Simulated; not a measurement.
Exchange energies: the exact (Fock) value of the Kohn-Sham orbitals and density-functional approximations, as 100 (|E| - |E exact|)/|E exact|, negative where the magnitude is too small. Species: Mg [Ne] 3s2; No2+ [Rn] 5f14; Ca [Ar] 4s2; Ba2+ [Xe]; O+ [He] 2s2 2p3. Method: non-relativistic Kohn-Sham, PBE, spin-polarised, spherical densities, point nucleus; computed with a radial shooting solver on a logarithmic mesh with Libxc functionals. Every spin shell is full or empty, so the densities are truly spherical. Functionals are evaluated on that one density, not self-consistently.

functional,Mg,No2+,Ca,Ba2+,O+
exact (hartree),-15.9554,-511.509,-35.1892,-188.849,-7.88514
LDA,-8.53,-3.36,-7.36,-4.66,-10.39
B88,+0.16,+0.09,+0.02,+0.01,-0.11
revPBE,+0.13,-0.23,-0.15,-0.31,+0.03
RPBE,+0.31,-0.20,-0.02,-0.26,+0.27
B86b,+0.30,+0.01,+0.11,-0.03,-0.04
EV93,+1.93,-0.53,+0.90,-0.39,+2.85
TPSS,+0.46,-0.45,+0.17,-0.34,+0.35
MS2,+0.36,-0.65,+0.01,-0.62,+0.35
TASK,-2.91,-1.62,-3.08,-2.19,-2.57
MVS,-0.10,+0.06,-0.21,+0.05,-0.23

Timing: 5 timed runs behind this took 0.15 to 0.49 s of wall time each (median 0.23 s), on one thread (processor not recorded).
